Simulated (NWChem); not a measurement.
System: AlNH₃Cl₂F; SMILES of its parts N.[F][Al]([Cl])[Cl]

The following NWChem deck was run.

```
start job
memory heap 200 mb stack 900 mb global 1100 mb
geometry units angstroms noautosym nocenter noautoz
  Al     0.189179     0.230827     0.016284
  F      1.331210     1.429062     0.260824
  Cl    -0.665270     0.136622    -1.918507
  Cl    -1.061284    -0.217251     1.664908
  N      1.421541    -1.356971    -0.004293
  H      1.190729    -2.014222     0.743536
  H      1.372026    -1.852305    -0.896868
  H      2.384047    -1.040463     0.133325
end
basis spherical
  Al library def2-svp
  F library def2-svp
  Cl library def2-svp
  N library def2-svp
  H library def2-svp
end
dft
  xc b3lyp
  iterations 150
  mulliken
end
task dft energy
esp
  recalculate
  probe 0.07
  range 0.3
  factor 1.0
  spacing 0.02
end
task esp
```

Coordinates come from a PBE0/def2-SVP optimisation.

Atomic charges in e: unrestrained fits to the electrostatic potential beside Mulliken populations; buried atoms are poorly determined by the fit.

Atoms are numbered as in the input.

Problem. Give the results of this calculation. (B3LYP/def2-SVP.) Quantities: ESP Al1; Mulliken Al1; ESP F2; Mulliken F2; ESP Cl3; Mulliken Cl3; ESP Cl4; Mulliken Cl4; ESP N5; Mulliken N5; relative RMS misfit of the potential (%).

Solution. 
```json
{
 "ESP Al1": "0.77",
 "Mulliken Al1": "0.77",
 "ESP F2": "-0.42",
 "Mulliken F2": "-0.41",
 "ESP Cl3": "-0.34",
 "Mulliken Cl3": "-0.33",
 "ESP Cl4": "-0.34",
 "Mulliken Cl4": "-0.33",
 "ESP N5": "-0.50",
 "Mulliken N5": "-0.20",
 "relative RMS misfit of the potential (%)": "12"
}
```
